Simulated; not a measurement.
Reactions of `C[SiH2][Te][SiH3]`.

Program: an electronic-structure code. Geometries: PBE0-D4/def2-TZVP. ΔE: electronic, gas phase. CCSD(T)/CBS adds triple-zeta CCSD(T) − MP2 to the extrapolated MP2 energy (def2 sets, frozen cores). This one scheme is used for every species. Functionals use def2-TZVPP. def2 core potentials past Kr. For Br, Ge, Te outer-core shells are correlated without core-valence functions, which leaves a few kJ/mol of doubt a bond. Scalar relativity is left out up to krypton. One conformer a species, not always the lowest.

```csv
reaction,PBE0-D4 (eV),PBE-D4 (eV),ωB97M-V (eV),CCSD(T)/CBS(def2) (eV)
`C[SiH2][Te][SiH3]` + `C[SiH](F)[SiH3]` → `C[Si](F)([SiH3])[SiH3]` + `C[SiH2][TeH]`,0.63,0.57,0.69,0.71
`C[SiH2][Te][SiH3]` + `[OH][GeH3]` → `C[SiH2][O][GeH3]` + `[SiH3][TeH]`,-0.29,-0.25,-0.45,-0.40
`C[SiH2][Te][SiH3]` + `[OH][Ge][F]` → `[F][Ge][O][SiH3]` + `C[SiH2][TeH]`,-0.19,-0.15,-0.34,-0.31
`C[SiH2][Te][SiH3]` + `[BH2][AlH][OH]` → `[BH2][AlH][O][SiH2]C` + `[SiH3][TeH]`,-0.35,-0.30,-0.49,-0.44
`C[SiH2][Te][SiH3]` + `CCS` → `CCS[SiH2]C` + `[SiH3][TeH]`,0.12,0.11,0.08,0.12
`C[SiH2][Te][SiH3]` + `OB(O)F` → `OB(F)O[SiH3]` + `C[SiH2][TeH]`,-0.11,-0.08,-0.27,-0.23
`C[SiH2][Te][SiH3]` + `CC=O` → `CC(=O)[Te][SiH3]` + `C[SiH3]`,0.76,0.61,0.78,0.76
`C[SiH2][Te][SiH3]` + HBr → `C[SiH2]Br` + `[SiH3][TeH]`,-0.27,-0.25,-0.35,-0.30
`C[SiH2][Te][SiH3]` + `FCF` → `C[SiH2]C(F)F` + `[SiH3][TeH]`,1.06,1.00,0.95,1.05
`C[SiH2][Te][SiH3]` + `CC(=N)Cl` → `C/C(Cl)=N\[SiH3]` + `C[SiH2][TeH]`,0.40,0.40,0.31,0.37
```

Largest T1 diagnostic: 0.015, for `[OH][Ge][F]`.

Wall-clock times of runs on species here (2 to 15 atoms): PBE-D4/def2-TZVPP single point (24 runs), 0.4 to 5.5 s each on 2 to 4 threads, plus one NVIDIA H100 GPU for 2 of the runs; PBE0-D4/def2-TZVP vibrational analysis (19 runs), 3.5 s to 4.2 min each on 2 to 4 threads. They ran on various AMD EPYC, Arm Neoverse and Intel Xeon processors (where recorded). Some hosts and some GPUs were shared with other jobs. The program was a development build.
